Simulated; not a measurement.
The potassium ion K2+, configuration [Ne] 3s2 3p(up 3, down 2).

Method: scalar-relativistic Kohn-Sham, r2SCAN, spin-polarised, spherical densities, finite nucleus; meta-GGA in the generalised Kohn-Sham scheme; Fermi nuclear charge, rms radius 3.4349 fm; computed with a radial shooting solver on a logarithmic mesh with Libxc functionals.

Energy parts (eV):
part                      energy
total                 -16352.480
kinetic                16452.445
electron-nucleus      -38542.651
Hartree                 6633.588
exchange-correlation    -895.862

Orbitals (lengths in bohr, moments of r in powers of bohr; r(max) is where P^2 peaks; r(90%) holds 90 % of the orbital's charge):
| orbital | occ. | eigenvalue (eV) | r(max) | r(90%) | <r^2> |
|---|---|---|---|---|---|
| 1s up | 1 | -3563.075 | 0.05303 | 0.145 | 0.008842 |
| 1s down | 1 | -3562.699 | 0.05303 | 0.145 | 0.008841 |
| 2s up | 1 | -382.9336 | 0.3175 | 0.601 | 0.1767 |
| 2s down | 1 | -382.7695 | 0.3176 | 0.601 | 0.1767 |
| 2p up | 3 | -307.5193 | 0.2626 | 0.577 | 0.1516 |
| 2p down | 3 | -307.1397 | 0.2628 | 0.577 | 0.1516 |
| 3s up | 1 | -58.4646 | 1.065 | 1.84 | 1.752 |
| 3s down | 1 | -56.7578 | 1.067 | 1.86 | 1.772 |
| 3p up | 3 | -40.4900 | 1.130 | 2.06 | 2.124 |
| 3p down | 2 | -38.8763 | 1.135 | 2.09 | 2.166 |

The highest occupied level is 3p down at -38.876 eV. Summed over all electrons, <r^2> = 15.51 bohr^2, which gives a Langevin (diamagnetic) susceptibility term of -12.3 x 10^-6 cm^3/mol. Spin moment in Bohr magnetons: 1. The electron density at the nucleus is 5209 e/bohr^3 (large components only). The spin density at the nucleus is 0.1837 e/bohr^3 (1s -0.3204, 2s 0.2779, 3s 0.2262). The density falls to 0.001 e/bohr^3 at r = 3.07 bohr.

Run time: the run behind this took 0.09 s on one thread (processor not recorded).
